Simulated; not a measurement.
Task: These are the eigenvalues of the occupied orbitals of an atom or ion with whole-number occupations (hartree). All-electron calculation, scalar-relativistic Kohn-Sham, PBE, spin-polarised, spherical densities, finite nucleus; Fermi nuclear charge, rms radius of each element as measured or else 0.836 A^(1/3) + 0.57 fm. Program: a radial shooting solver on a logarithmic mesh with Libxc functionals.

orbital  eigenvalue
1s up     -4443.873
1s down   -4443.862
2s up     -976.5939
2s down   -975.7469
2p up     -842.6992
2p down   -841.9743
3s up     -365.5351
3s down   -364.4750
3p up     -327.5223
3p down   -326.4923
3d up     -298.0255
3d down   -296.7288

Which element is it, and in what charge state? The configuration may be excited. Open shells, if any, are filled with parallel spins first.

Result: Z = 92, uranium, charge +68: U68+ in [Ar] 3d6. The list shows which subshells hold electrons but not how many an open one holds; the 1s level, -4443.9 hartree, gives Z - s = 94.3 by -(Z - s)^2/2, which with screening and relativity narrows Z to a few neighbours, and the depths of the outer levels then fix element, charge and occupations together.

Cost: the run behind this took 0.15 s of wall time on one thread (processor not recorded).
